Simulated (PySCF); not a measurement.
# Polarisability and C₆ of Rn²⁺ (radon, charge +2)

[Xe] 4f14 5d10 6s2 6p4, high-spin 3P determinant. Calculation: PySCF 2.14, in aug-cc-pVQZ-PP with one added diffuse shell each of s, p, d, f, g type with ECP60MDF (8s8p6d4f3g, 117 functions); a scalar-relativistic core potential. Coupled (time-dependent) response in atomic units; α is the mean over directions.

| method | mean α (bohr³) | α xx, yy, zz | C₆ (like pair) | S(−4) |
| --- | --- | --- | --- | --- |
| UHF | 15.23 | 14.97, 15.75, 14.97 | 128.2 | 34.71 |
| PBE | 15.51 | 15.12, 16.28, 15.12 | 130.8 | 37.34 |

S(−4) is the Cauchy moment in α(ω) = α(0) + S(−4) ω² + …

Spin-orbit coupling is absent.

α(iu) at UHF:

| u (hartree) | α(iu) (bohr³) |
| --- | --- |
| 0 | 15.23 |
| 0.0500 | 15.14 |
| 0.100 | 14.89 |
| 0.200 | 13.97 |
| 0.300 | 12.70 |
| 0.500 | 9.965 |
| 0.750 | 7.219 |
| 1.00 | 5.378 |
| 1.50 | 3.339 |
| 2.00 | 2.321 |
| 3.00 | 1.350 |
| 5.00 | 0.6327 |

For an ion, C₆ is the dispersion term alone; charge-induced terms of lower order in 1/R come first.

The components differ because the open shell of this determinant is not spherical; for a pure term their mean is the scalar polarisability.

Energies and moments cover only the electrons outside the core potential. Spin-orbit coupling is strong in this species (close to jj coupling), so the high-spin LS determinant is a model state, not a physical level.
